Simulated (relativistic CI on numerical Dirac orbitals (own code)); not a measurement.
Level scheme of Ra65+

These numbers are calculated, not measured: Dirac-Coulomb-Breit CI, orbitals from a KLI potential per configuration, QED by a radiative potential, unscaled Slater integrals (own radial code, finite nucleus).

Configuration list (outside the closed core [Ne]): 3s²3p⁶3d⁵, 3s²3p⁵3d⁶, 3s²3p⁴3d⁷, 3s3p⁶3d⁶, 3p⁶3d⁷, 3s3p⁵3d⁷, 3s²3p⁶3d⁴4s, 3s²3p⁶3d⁴4p, 3s²3p⁴3d⁶4s, 3s²3p⁵3d⁵4s, 3s²3p⁶3d⁴4f, 3s²3p⁶3d³4s², 3s3p⁶3d⁵4s. Levels of other configurations are missing.

The lowest level is 3s²3p⁶3d⁵ ²D5/2, with 28 % of that term; Hund's rules for 3s²3p⁶3d⁵ give ⁶S with J = 5/2, of which the calculation keeps J, while another term leads.

| No. | Configuration | Term | J | E (Ry) | % | Lifetime (s) |
| --- | --- | --- | --- | --- | --- | --- |
| 1 | 3s²3p⁶3d⁵ | ²D | 5/2 | 0.0000 | 28 |  |
| 2 | 3s²3p⁶3d⁵ | ⁶S | 5/2 | 10.7250 | 30 | 2.10e-08 |
| 3 | 3s²3p⁶3d⁵ | ⁴G | 7/2 | 11.7370 | 30 | 4.91e-08 |
| 4 | 3s²3p⁶3d⁵ | ²H | 11/2 | 11.8000 | 47 |  |
| 5 | 3s²3p⁶3d⁵ | ⁴D | 3/2 | 11.9590 | 37 | 2.27e-08 |
| 6 | 3s²3p⁶3d⁵ | ²G | 9/2 | 12.3993 | 36 | 8.94e-05 |
| 7 | 3s²3p⁶3d⁵ | ²D | 5/2 | 12.8023 | 40 | 2.34e-06 |
| 8 | 3s²3p⁶3d⁵ | ²F | 7/2 | 13.1878 | 39 | 7.33e-07 |
| 9 | 3s²3p⁶3d⁵ | ²S | 1/2 | 13.2993 | 36 | 1.29e-05 |
| 10 | 3s²3p⁶3d⁵ | ²D | 3/2 | 14.9861 | 66 | 4.38e-07 |
| 11 | 3s²3p⁶3d⁵ | ⁶S | 5/2 | 22.3388 | 39 | 1.13e-08 |
| 12 | 3s²3p⁶3d⁵ | ⁴G | 11/2 | 23.1546 | 51 | 2.90e-08 |
| 13 | 3s²3p⁶3d⁵ | ⁴D | 7/2 | 23.1805 | 52 | 1.95e-08 |
| 14 | 3s²3p⁶3d⁵ | ⁴G | 9/2 | 23.3584 | 65 | 2.90e-08 |
| 15 | 3s²3p⁶3d⁵ | ²I | 13/2 | 23.5744 | 100 | 1.54e-07 |
| 16 | 3s²3p⁶3d⁵ | ⁴D | 1/2 | 23.9319 | 79 | 1.54e-08 |
| 17 | 3s²3p⁶3d⁵ | ⁴P | 3/2 | 23.9957 | 54 | 1.23e-08 |
| 18 | 3s²3p⁶3d⁵ | ²F | 5/2 | 24.0765 | 42 | 2.14e-08 |
| 19 | 3s²3p⁶3d⁵ | ²H | 9/2 | 24.5272 | 53 | 1.99e-08 |
| 20 | 3s²3p⁶3d⁵ | ²G | 7/2 | 24.7661 | 61 | 6.04e-08 |
| 21 | 3s²3p⁶3d⁵ | ²D | 3/2 | 24.9838 | 81 | 4.70e-08 |
| 22 | 3s²3p⁶3d⁵ | ⁴F | 5/2 | 25.0203 | 66 | 1.76e-08 |
| 23 | 3s²3p⁶3d⁵ | ²G | 7/2 | 25.5966 | 49 | 3.75e-08 |
| 24 | 3s²3p⁶3d⁵ | ⁴P | 1/2 | 25.6273 | 50 | 2.56e-08 |
| 25 | 3s²3p⁶3d⁵ | ²G | 9/2 | 26.4450 | 81 | 6.74e-08 |
| 26 | 3s²3p⁶3d⁵ | ²P | 3/2 | 27.9122 | 74 | 6.65e-08 |
| 27 | 3s²3p⁶3d⁵ | ²D | 5/2 | 28.3371 | 82 | 4.44e-08 |
| 28 | 3s²3p⁶3d⁵ | ⁴P | 5/2 | 34.9473 | 33 | 8.07e-09 |
| 29 | 3s²3p⁶3d⁵ | ²F | 7/2 | 35.8188 | 28 | 1.16e-08 |
| 30 | 3s²3p⁶3d⁵ | ²H | 11/2 | 35.8941 | 53 | 1.54e-08 |
| 31 | 3s²3p⁶3d⁵ | ⁴D | 3/2 | 36.1126 | 33 | 9.34e-09 |
| 32 | 3s²3p⁶3d⁵ | ²G | 9/2 | 36.5833 | 48 | 1.63e-08 |
| 33 | 3s²3p⁶3d⁵ | ²D | 5/2 | 37.0292 | 55 | 1.53e-08 |
| 34 | 3s²3p⁶3d⁵ | ²G | 7/2 | 37.3720 | 47 | 1.61e-08 |
| 35 | 3s²3p⁶3d⁵ | ²S | 1/2 | 37.9517 | 39 | 1.60e-08 |
| 36 | 3s²3p⁶3d⁵ | ²D | 3/2 | 39.5181 | 73 | 1.36e-08 |
| 37 | 3p⁵3d⁶(3F) | ⁴G° | 11/2 | 40.1664 | 44 | 2.82e-11 |
| 38 | 3p⁵3d⁶(1D) | ²D° | 5/2 | 40.9272 | 32 | 2.42e-11 |
| 39 | 3p⁵3d⁶(3F) | ⁴F° | 9/2 | 41.0885 | 40 | 2.70e-11 |
| 40 | 3p⁵3d⁶(3P) | ⁴D° | 7/2 | 41.4703 | 40 | 3.11e-12 |
| 41 | 3p⁵3d⁶(1D) | ²P° | 1/2 | 42.0376 | 42 | 2.78e-11 |
| 42 | 3p⁵3d⁶(3F) | ⁴D° | 7/2 | 43.4362 | 30 | 8.53e-13 |
| 43 | 3p⁵3d⁶(1S) | ²P° | 3/2 | 44.0188 | 38 | 1.59e-11 |
| 44 | 3p⁵3d⁶(3F) | ²D° | 5/2 | 45.3111 | 27 | 2.65e-13 |
| 45 | 3p⁵3d⁶(1S) | ²P° | 3/2 | 45.4061 | 26 | 2.99e-13 |

Energies count from the lowest computed level; ° marks odd parity; lifetimes are radiative, by E1, M1, E2, M2 decay to levels of this space only; some are left blank where a channel outside the calculation adds to the decay or the decay crosses a small, uncertain gap. Percentages are summed over parent terms; the parents shown are those of the largest component, closed shells are left out there.

The mean weight of the leading LS term, summed over parents, in these 45 levels is 49 %, and that of the leading jj configuration (from the same eigenvectors) 99 %, so jj coupling describes them better and the LS labels are nominal.

At this charge energies of transitions that change n are usually good to better than 1 %, and those within a shell (Δn = 0) to a few per cent.

LS names give the leading component of a level, which can be under half, so a name can repeat, a term be missing and a line seem to break the LS rules.

Run time: the run behind this needed 2.5 s of wall time on one thread (processor not recorded).
